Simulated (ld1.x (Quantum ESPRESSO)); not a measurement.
# Logarithmic derivatives: francium (Fr), PAW

- Element: francium (Fr)
- Generator: ld1.x (Quantum ESPRESSO) 7.5
- Type: PAW
- Functional: LDA (PZ)
- Relativity: fully relativistic
- Frozen core: [Xe] 4f14 5d10
- Valence charge: 9
- Reference configuration: 6s2 6p6 6d1 7s0 7p0
- Partial waves: 6s (bound): rcut 2.80, rcutus 3.10 bohr; 7s (bound, empty): rcut 2.80, rcutus 3.10 bohr; 6p (bound): rcut 3.45, rcutus 4.00 bohr; 7p (bound, empty): rcut 3.45, rcutus 4.00 bohr; 6d (bound): rcut 3.80, rcutus 4.50 bohr; 6d channel at 0.45 Ry: rcut 3.80, rcutus 4.50 bohr
- Local potential: all-electron potential smoothed inside 3.30 bohr (lloc = -1)
- Core correction: Bessel-smoothed model core inside 3.10 bohr
- Augmentation charge: PSQ, inside the norm-conserving radii

Open shells are filled in proportion to 2j + 1 (rel_dist='average').

The phase is arctan(r·u′/u) with u = r·R(r), unwrapped; energies in Ry, scanned from -4 to 5 Ry. A pole is an energy at which the radial function vanishes at the test radius. The pseudo phase is shifted by a multiple of π to meet the all-electron one at the reference energy, and phase errors are pseudo minus all-electron; the curves can meet again beyond the range given. Levels narrower than the energy grid can be missing from the lists of poles.

| channel | radius (bohr) | reference energy (Ry) | poles, all-electron | poles, pseudo | unbroken range about the reference energy with phases within 0.05 rad | phase error 1 Ry above the reference energy (rad) |
| --- | --- | --- | --- | --- | --- | --- |
| s | 4.91 | -0.19 | 0.40, 3.03 | 0.40, 3.12 | below 1.4 | +0.001 |
| p1/2 | 4.91 | -0.08 | -1.18, 0.87, 3.64 | -1.18, -0.11, 0.28, 3.46 | -0.1 to -0.1 | -0.704 |
| p3/2 | 4.91 | -0.07 | -0.82, 1.13, 4.05 | -0.82, 0.90, 4.11 | -0.6 to 0.1 | -0.066 |
| d3/2 | 4.91 | -0.05 | 0.26, 2.20 | 0.26, 2.09, 3.84 | below 2.4 | +0.001 |
| d5/2 | 4.91 | -0.05 | 0.30, 2.27 | 0.30, 2.37, 2.60 | below 1.1 | +0.007 |

The ghost test of this file was not conclusive.

Phases in the s channel:

```csv
E (Ry),all-electron,pseudo
-4.00,1.464,1.464
-3.76,1.460,1.460
-3.52,1.456,1.456
-3.28,1.452,1.452
-3.04,1.446,1.446
-2.80,1.440,1.440
-2.56,1.433,1.433
-2.32,1.423,1.423
-2.08,1.426,1.426
-1.84,1.405,1.405
-1.60,1.389,1.389
-1.36,1.367,1.367
-1.12,1.336,1.336
-0.88,1.287,1.287
-0.64,1.188,1.188
-0.40,0.891,0.891
-0.16,-0.608,-0.608
0.08,-1.365,-1.365
0.32,-1.538,-1.538
0.56,-1.627,-1.626
0.80,-1.700,-1.699
1.04,-1.795,-1.792
1.28,-1.989,-1.976
1.52,-2.798,-2.705
1.76,-4.168,-4.119
2.00,-4.473,-4.456
2.24,-4.580,-4.570
2.48,-4.637,-4.629
2.72,-4.675,-4.668
2.96,-4.704,-4.696
3.20,-4.730,-4.721
3.44,-4.755,-4.743
3.68,-4.782,-4.767
3.92,-4.817,-4.794
4.16,-4.869,-4.829
4.40,-4.968,-4.882
4.64,-5.277,-4.984
4.88,-6.828,-5.286
```

Timing: the run behind this took 5.9 s of wall time on one thread (processor not recorded).
